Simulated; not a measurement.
`[OH][GaH][Br]` + CH₃OH → `C[O][GaH][OH]` + HBr at 500 K and 1 bar (ligand exchange at a Ga–Br bond).

Calculated with an electronic-structure code (gas phase, PBE0-D4/def2-TZVP geometries, no zero-point term in ΔE). CBS: MP2 limit from def2 TZ/QZ plus the TZ coupled-cluster correction, frozen cores. This one scheme is used for every species. For Br, Ga outer-core shells are correlated without core-valence functions, which leaves a few kJ/mol of doubt a bond. Scalar relativity is left out up to krypton. One conformer a species, not always the lowest.

| species | CCSD(T)/CBS energy (Eh) | H − E (kJ/mol) | S (J/(mol·K)) |
| --- | --- | --- | --- |
| `[OH][GaH][Br]` | -4573.71961 | 87.1 | 350.7 |
| CH₃OH | -115.61712 | 157.0 | 265.4 |
| `C[O][GaH][OH]` | -2115.38867 | 205.3 | 393.0 |
| HBr | -2573.91920 | 30.5 | 213.7 |

H − E and S are ideal-gas, rigid-rotor, harmonic terms from PBE0-D4/def2-TZVP, for one conformer and one mirror image of each species. 1 Eh = 2625.50 kJ/mol, R = 8.31446 J/(mol·K).

Task: By hand: ΔE, ΔH, ΔS and ΔG.

Result: ΔE = (-2115.38867) + (-2573.91920) − (-4573.71961) − (-115.61712) = 0.02886 Eh = 75.8 kJ/mol. Δ(H − E) = 205.3 + 30.5 − 87.1 − 157.0 = -8.3, so ΔH = 67.5 kJ/mol. ΔS = 393.0 + 213.7 − 350.7 − 265.4 = -9.4 J/(mol·K). ΔG = 67.5 − 500 × (-9.4)/1000 = 72.2 kJ/mol.

Task: By hand: the equilibrium constant, and the temperature at which ΔG would vanish if ΔH and ΔS stayed fixed.

Result: log₁₀ K = −ΔG/(RT ln 10) = -7.5. ΔH and −TΔS have one sign here, so there is no such temperature.

The number of gas molecules stays the same, so ΔS is small and ΔH decides. A doubt of 5 kJ/mol in ΔE shifts log₁₀ K by 0.5 here. Other conformers and mirror images would add mixing entropy, several J/(mol·K) or more a flexible species. These are equilibria of isolated gas molecules and say nothing of rates. Largest T1 diagnostic: 0.015 (customary marks: 0.02 for closed shells, 0.045 for open ones).

ΔS is within the doubt of such terms, so its sign, and with it that verdict, could turn.

Wall-clock times of runs on species here (2 to 9 atoms): PBE0-D4/def2-TZVP relaxation (4 runs), 2.5 to 43 s each on 2 threads, plus one NVIDIA H100 GPU for one of the runs; PBE0-D4/def2-TZVP vibrational analysis (4 runs), 3.5 s to 2.4 min each on 2 threads, plus one NVIDIA H100 GPU for one of the runs. The processor was AMD EPYC 7R13 (where recorded). Some hosts and some GPUs were shared, and the program was a development build.
